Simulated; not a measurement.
Mc, 115 electrons, occupied as [Rn] 5f14 6d9.75 7s2 7p3 7d0.25 (fractional occupations, a model configuration).

Method: Dirac Kohn-Sham, LDA (Slater exchange, VWN5 correlation), spin-unpolarised, spherical densities, point nucleus; open shells fill j = l - 1/2 first; computed with a radial shooting solver on a logarithmic mesh with Libxc functionals.

Energy parts (Ry):
part                        energy
total                 -102394.2168
kinetic                156474.5916
electron-nucleus      -293409.3311
Hartree                 35984.2599
exchange-correlation    -1443.7371

Orbitals (lengths in bohr, moments of r in powers of bohr; r(90%) holds 90 % of the orbital's charge):
| orbital | occ. | eigenvalue (Ry) | <r^2> | <1/r> | <r> | r(90%) | small-component weight |
|---|---|---|---|---|---|---|---|
| 1s1/2 | 2 | -15290.95 | 0.0001250 | 209.2 | 0.009189 | 0.0177 | 2.25e-01 |
| 2s1/2 | 2 | -3152.068 | 0.001771 | 56.52 | 0.03778 | 0.0615 | 5.59e-02 |
| 2p1/2 | 2 | -3052.838 | 0.001135 | 55.96 | 0.02919 | 0.0517 | 5.60e-02 |
| 2p3/2 | 4 | -2116.120 | 0.002289 | 29.68 | 0.04326 | 0.0706 | 4.11e-02 |
| 3s1/2 | 2 | -849.2786 | 0.01186 | 19.38 | 0.1010 | 0.151 | 1.96e-02 |
| 3p1/2 | 2 | -806.0726 | 0.01037 | 19.14 | 0.09341 | 0.144 | 1.95e-02 |
| 3p3/2 | 4 | -578.2100 | 0.01640 | 12.14 | 0.1185 | 0.178 | 1.51e-02 |
| 3d3/2 | 4 | -519.6418 | 0.01196 | 12.04 | 0.1008 | 0.157 | 1.50e-02 |
| 3d5/2 | 6 | -482.5083 | 0.01345 | 11.09 | 0.1075 | 0.166 | 1.41e-02 |
| 4s1/2 | 2 | -246.0942 | 0.05346 | 8.130 | 0.2170 | 0.312 | 7.69e-03 |
| 4p1/2 | 2 | -225.8538 | 0.05197 | 7.963 | 0.2130 | 0.310 | 7.57e-03 |
| 4p3/2 | 4 | -160.3183 | 0.07607 | 5.590 | 0.2586 | 0.373 | 5.84e-03 |
| 4d3/2 | 4 | -131.6730 | 0.07180 | 5.426 | 0.2496 | 0.368 | 5.61e-03 |
| 4d5/2 | 6 | -121.5358 | 0.07847 | 5.086 | 0.2613 | 0.384 | 5.27e-03 |
| 4f5/2 | 6 | -83.99347 | 0.06651 | 4.879 | 0.2402 | 0.365 | 4.92e-03 |
| 4f7/2 | 8 | -80.98358 | 0.06940 | 4.753 | 0.2457 | 0.372 | 4.78e-03 |
| 5s1/2 | 2 | -65.96365 | 0.2046 | 3.740 | 0.4273 | 0.602 | 2.97e-03 |
| 5p1/2 | 2 | -57.00558 | 0.2124 | 3.604 | 0.4344 | 0.616 | 2.84e-03 |
| 5p3/2 | 4 | -37.78660 | 0.3066 | 2.686 | 0.5226 | 0.739 | 2.13e-03 |
| 5d3/2 | 4 | -25.58984 | 0.3416 | 2.488 | 0.5491 | 0.790 | 1.88e-03 |
| 5d5/2 | 6 | -22.95710 | 0.3736 | 2.346 | 0.5744 | 0.826 | 1.75e-03 |
| 5f5/2 | 6 | -8.43711 | 0.4900 | 1.996 | 0.6506 | 0.973 | 1.32e-03 |
| 5f7/2 | 8 | -7.85351 | 0.5134 | 1.944 | 0.6660 | 0.997 | 1.27e-03 |
| 6s1/2 | 2 | -13.08699 | 0.8214 | 1.677 | 0.8589 | 1.20 | 9.25e-04 |
| 6p1/2 | 2 | -9.78437 | 0.9302 | 1.555 | 0.9124 | 1.29 | 8.20e-04 |
| 6p3/2 | 4 | -5.49167 | 1.444 | 1.166 | 1.136 | 1.61 | 5.43e-04 |
| 6d3/2 | 4 | -1.82630 | 2.302 | 0.9199 | 1.419 | 2.09 | 3.46e-04 |
| 6d5/2 | 5.75 | -1.46126 | 2.662 | 0.8517 | 1.523 | 2.26 | 3.01e-04 |
| 6f5/2 | 0 | -0.00632 | 849.9 | 0.03904 | 27.97 | 38.7 | 3.30e-07 |
| 6f7/2 | 0 | -0.00632 | 849.9 | 0.03904 | 27.97 | 38.7 | 3.30e-07 |
| 7s1/2 | 2 | -1.41082 | 4.734 | 0.6370 | 2.052 | 2.96 | 1.66e-04 |
| 7p1/2 | 2 | -0.68476 | 7.127 | 0.5168 | 2.498 | 3.71 | 1.07e-04 |
| 7p3/2 | 1 | -0.29598 | 14.71 | 0.3511 | 3.570 | 5.40 | 4.80e-05 |
| 7d3/2 | 0.25 | -0.02063 | 465.0 | 0.05801 | 20.34 | 29.6 | 5.70e-07 |
| 7d5/2 | 0 | -0.02047 | 473.2 | 0.05679 | 20.56 | 29.8 | 5.29e-07 |

The highest occupied level is 7d3/2 at -0.281 eV. The density falls to 0.001 e/bohr^3 at r = 4.61 bohr. Summed over all electrons, <r^2> = 203.7 bohr^2, which gives a Langevin (diamagnetic) susceptibility term of -161 x 10^-6 cm^3/mol.

The calculation behind this needed 0.28 s (wall time) on one thread (processor not recorded).
